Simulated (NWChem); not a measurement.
System: BH4OCl; SMILES of its parts ClB.O

Here is an NWChem input.

```
start job
memory heap 200 mb stack 900 mb global 1100 mb
geometry units angstroms noautoz
  B      0.840554    -0.411776     0.000000
  H      1.424218    -0.621279    -1.039092
  H      1.424218    -0.621279     1.039092
  Cl    -0.119320     1.162380     0.000000
  O     -0.340422    -1.565664     0.000000
  H     -0.903619    -1.391556    -0.771090
  H     -0.903619    -1.391556     0.771090
end
basis spherical
  B library def2-svp
  H library def2-svp
  Cl library def2-svp
  O library def2-svp
end
dft
  xc pbe0
  iterations 150
  mulliken
end
task dft energy
```

Excerpt of the output:

```
             Northwest Computational Chemistry Package (NWChem) 7.3.0
             --------------------------------------------------------

 CS  symmetry detected

                             Geometry "geometry" -> ""
                             -------------------------

 Output coordinates in angstroms (scale by  1.889725989 to convert to a.u.)

  No.       Tag          Charge          X              Y              Z
 ---- ---------------- ---------- -------------- -------------- --------------
    1 B                    5.0000     0.82922308    -0.43973870     0.00000000
    2 H                    1.0000     1.41436034    -0.64509097    -1.03909200
    3 H                    1.0000     1.41436034    -0.64509097     1.03909200
    4 Cl                  17.0000    -0.14180707     1.12756015     0.00000000
    5 O                    8.0000    -0.34352771    -1.60198541     0.00000000
    6 H                    1.0000    -0.90794710    -1.43188188    -0.77109000
    7 H                    1.0000    -0.90794710    -1.43188188     0.77109000

 Effective nuclear repulsion energy (a.u.)      97.6546189433

      Symmetry information
      --------------------

 Group name             Cs
 Group number              2
 Group order               2
 No. of unique centers     5

                                 NWChem DFT Module
                                 -----------------

 Summary of "ao basis" -> "ao basis" (spherical)
 ------------------------------------------------------------------------------
       Tag                 Description            Shells   Functions and Types
 ---------------- ------------------------------  ------  ---------------------
 B                          def2-svp                 6       14   3s2p1d
 H                          def2-svp                 3        5   2s1p
 Cl                         def2-svp                 8       18   4s3p1d
 O                          def2-svp                 6       14   3s2p1d

      Symmetry analysis of basis
      --------------------------

        a'         43
        a"         23

            General Information
            -------------------
          SCF calculation type: DFT
          Wavefunction type:  closed shell.
          No. of atoms     :     7
          No. of electrons :    34
           Alpha electrons :    17
            Beta electrons :    17
          Charge           :     0
          Spin multiplicity:     1
          Use of symmetry is: on ; symmetry adaption is: on
          Maximum number of iterations: 150
          AO basis - number of functions:    66
                     number of shells:    32
          Convergence on energy requested:  1.00D-06
          Convergence on density requested:  1.00D-05
          Convergence on gradient requested:  5.00D-04

              XC Information
              --------------
                         PBE0 Method XC Functional
                     Hartree-Fock (Exact) Exchange  0.250
          PerdewBurkeErnzerhof Exchange Functional  0.750
            Perdew 1991 LDA Correlation Functional  1.000 local
           PerdewBurkeErnz. Correlation Functional  1.000 non-local

             Grid Information
             ----------------
          Grid used for XC integration:  medium
          Radial quadrature: Mura-Knowles
          Angular quadrature: Lebedev.
          Tag              B.-S. Rad. Rad. Pts. Rad. Cut. Ang. Pts.
          ---              ---------- --------- --------- ---------
          B                   0.85       49           8.0       434
          H                   0.35       45           9.0       434
          Cl                  1.00       88           8.0       590
          O                   0.60       49           8.0       434
          Grid pruning is: on
          Number of quadrature shells:   276
          Spatial weights used:  Erf1

      Superposition of Atomic Density Guess
      -------------------------------------

 Sum of atomic energies:        -560.51578376

      Non-variational initial energy
      ------------------------------

 Total energy =    -561.523496
 1-e energy   =    -966.015435
 2-e energy   =     306.837320
 HOMO         =      -0.349624
 LUMO         =       0.069064

      Symmetry analysis of molecular orbitals - initial
      -------------------------------------------------

  Numbering of irreducible representations:

     1 a'          2 a"

  Orbital symmetries:

     1 a'          2 a'          3 a'          4 a'          5 a"
     6 a'          7 a'          8 a'          9 a'         10 a'
    11 a"         12 a'         13 a'         14 a"         15 a'
    16 a'         17 a"         18 a'         19 a'         20 a"
    21 a'         22 a'         23 a"         24 a'         25 a'
    26 a"         27 a'

     ---------------------------------------------
      Total Density - Mulliken Population Analysis
     ---------------------------------------------

    Atom       Charge   Shell Charges
 -----------   ------   -------------------------------------------------------
    1 B    5     4.74   1.99  0.86  0.16  1.24  0.41  0.09
    2 H    1     1.10   0.74  0.35  0.01
    3 H    1     1.10   0.74  0.35  0.01
    4 Cl  17    17.41   2.00  1.99  1.23  0.71  5.94  2.19  3.34  0.01
    5 O    8     8.32   1.99  1.08  0.56  2.94  1.75  0.01
    6 H    1     0.66   0.52  0.08  0.06
    7 H    1     0.66   0.52  0.08  0.06

   convergence    iter        energy       DeltaE   RMS-Dens  Diis-err
 ---------------- ----- ----------------- --------- --------- ---------
 d= 0,ls=0.0,diis     1   -562.1743960086 -6.60D+02  1.11D-02  3.41D-01
 d= 0,ls=0.0,diis     2   -562.2037684498 -2.94D-02  5.41D-03  1.14D-01
 d= 0,ls=0.0,diis     3   -562.2160953893 -1.23D-02  1.59D-03  1.64D-02
 d= 0,ls=0.0,diis     4   -562.2182050568 -2.11D-03  2.08D-04  5.30D-04
 d= 0,ls=0.0,diis     5   -562.2182496159 -4.46D-05  9.80D-05  7.99D-05
  Resetting Diis
 d= 0,ls=0.0,diis     6   -562.2182578503 -8.23D-06  1.59D-05  2.42D-06
 d= 0,ls=0.0,diis     7   -562.2182581056 -2.55D-07  5.38D-06  8.33D-08

         Total DFT energy =     -562.218258105611
      One electron energy =     -968.491101435808
           Coulomb energy =      350.744651957717
    Exchange-Corr. energy =      -42.126427570869
 Nuclear repulsion energy =       97.654618943349

 Numeric. integr. density =       33.999998710935

                  Occupations of the irreducible representations
                  ----------------------------------------------

                     irrep           alpha         beta
                     --------     --------     --------
                     a'               13.0         13.0
                     a"                4.0          4.0

                       DFT Final Molecular Orbital Analysis
                       ------------------------------------

 Vector   15  Occ=2.000000D+00  E=-3.489296D-01  Symmetry=a'
              MO Center=  4.1D-01,  2.4D-01,  2.0D-14, r^2= 2.7D+00
   Bfn.  Coefficient  Atom+Function         Bfn.  Coefficient  Atom+Function
  ----- ------------  ---------------      ----- ------------  ---------------
    36      0.402688  4 Cl py                33      0.327643  4 Cl py
     4     -0.251010  1 B  px                 5      0.210408  1 B  py
    30      0.191443  4 Cl py                15      0.173622  2 H  s
    20      0.173622  3 H  s                 35     -0.154523  4 Cl px
    47      0.147834  5 O  py                32     -0.127934  4 Cl px

 Vector   16  Occ=2.000000D+00  E=-3.018109D-01  Symmetry=a'
              MO Center= -7.9D-02,  8.7D-01, -1.2D-14, r^2= 1.8D+00
   Bfn.  Coefficient  Atom+Function         Bfn.  Coefficient  Atom+Function
  ----- ------------  ---------------      ----- ------------  ---------------
    35      0.537675  4 Cl px                32      0.394245  4 Cl px
    36      0.312650  4 Cl py                29      0.230438  4 Cl px
    33      0.211905  4 Cl py                47      0.156199  5 O  py
    30      0.125527  4 Cl py                45      0.106995  5 O  s
    50      0.106927  5 O  py                15     -0.070294  2 H  s

 Vector   17  Occ=2.000000D+00  E=-2.725505D-01  Symmetry=a"
              MO Center=  3.2D-01,  5.4D-01,  4.2D-16, r^2= 2.5D+00
   Bfn.  Coefficient  Atom+Function         Bfn.  Coefficient  Atom+Function
  ----- ------------  ---------------      ----- ------------  ---------------
    37      0.560304  4 Cl pz                34      0.398803  4 Cl pz
     6      0.235924  1 B  pz                31      0.232263  4 Cl pz
    16      0.207757  2 H  s                 21     -0.207757  3 H  s
    15      0.206587  2 H  s                 20     -0.206587  3 H  s
    57     -0.040247  6 H  s                 62      0.040247  7 H  s

 Vector   18  Occ=0.000000D+00  E= 4.274218D-03  Symmetry=a'
              MO Center= -9.4D-01, -1.3D+00,  2.3D-16, r^2= 3.2D+00
   Bfn.  Coefficient  Atom+Function         Bfn.  Coefficient  Atom+Function
  ----- ------------  ---------------      ----- ------------  ---------------
    45      0.922034  5 O  s                 58     -0.769662  6 H  s
    63     -0.769662  7 H  s                 49     -0.277451  5 O  px
     3      0.238553  1 B  s                 44      0.221746  5 O  s
    46     -0.200320  5 O  px                35     -0.170979  4 Cl px
    57     -0.160800  6 H  s                 62     -0.160800  7 H  s

 Vector   19  Occ=0.000000D+00  E= 7.478266D-02  Symmetry=a"
              MO Center= -1.0D+00, -1.4D+00, -3.0D-14, r^2= 3.0D+00
   Bfn.  Coefficient  Atom+Function         Bfn.  Coefficient  Atom+Function
  ----- ------------  ---------------      ----- ------------  ---------------
    58      1.246710  6 H  s                 63     -1.246710  7 H  s
    51      0.588600  5 O  pz                48      0.374855  5 O  pz
    57      0.185434  6 H  s                 62     -0.185434  7 H  s
     9      0.150674  1 B  pz                16      0.101066  2 H  s
    21     -0.101066  3 H  s                  6     -0.056394  1 B  pz

 Vector   20  Occ=0.000000D+00  E= 1.131820D-01  Symmetry=a'
              MO Center=  9.0D-01, -3.5D-01, -1.7D-15, r^2= 3.5D+00
   Bfn.  Coefficient  Atom+Function         Bfn.  Coefficient  Atom+Function
  ----- ------------  ---------------      ----- ------------  ---------------
     8      1.054896  1 B  py                 7      0.470291  1 B  px
    28     -0.442213  4 Cl s                 58      0.417418  6 H  s
    63      0.417418  7 H  s                  5     -0.395504  1 B  py
    35     -0.395725  4 Cl px                49      0.368129  5 O  px
    46      0.250927  5 O  px                 3      0.229336  1 B  s

     ---------------------------------------------
      Total Density - Mulliken Population Analysis
     ---------------------------------------------

    Atom       Charge   Shell Charges
 -----------   ------   -------------------------------------------------------
    1 B    5     4.96   1.99  0.79  0.08  1.55  0.46  0.09
    2 H    1     1.06   0.74  0.31  0.01
    3 H    1     1.06   0.74  0.31  0.01
    4 Cl  17    17.26   2.00  1.99  1.24  0.71  5.93  2.15  3.23  0.02
    5 O    8     8.08   1.99  1.09  0.54  2.89  1.55  0.01
    6 H    1     0.79   0.66  0.06  0.07
    7 H    1     0.79   0.66  0.06  0.07

     -------------------------------------------
      Total Density - Lowdin Population Analysis
     -------------------------------------------

    Atom       Charge   Shell Charges
 -----------   ------   -------------------------------------------------------
    1 B    5     5.33   1.96  0.54  0.29  1.45  0.84  0.24
    2 H    1     1.05   0.65  0.37  0.03
    3 H    1     1.05   0.65  0.37  0.03
    4 Cl  17    17.00   2.00  1.95  1.02  0.77  5.82  2.27  3.15  0.02
    5 O    8     7.81   1.97  0.84  0.52  2.68  1.78  0.02
    6 H    1     0.87   0.54  0.16  0.17
    7 H    1     0.87   0.54  0.16  0.17

     Multipole analysis of the density
     ---------------------------------

     L   x y z        total         alpha         beta         nuclear
     -   - - -        -----         -----         ----         -------
     0   0 0 0     -0.000000    -17.000000    -17.000000     34.000000

     1   1 0 0     -1.296927     -0.648463     -0.648463      0.000000
     1   0 1 0     -1.236388     -0.618194     -0.618194     -0.000000
     1   0 0 1     -0.000000     -0.000000     -0.000000      0.000000

     2   2 0 0    -18.770740    -27.907710    -27.907710     37.044679
     2   1 1 0      3.335621      0.531256      0.531256      2.273109
     2   1 0 1     -0.000000     -0.000000     -0.000000      0.000000
     2   0 2 0    -19.386961    -95.477992    -95.477992    171.569024
     2   0 1 1     -0.000000     -0.000000     -0.000000      0.000000
     2   0 0 2    -18.672394    -15.315201    -15.315201     11.958009
```

Level: PBE0/def2-SVP. Coordinates come from a PBE0/def2-SVP optimisation.
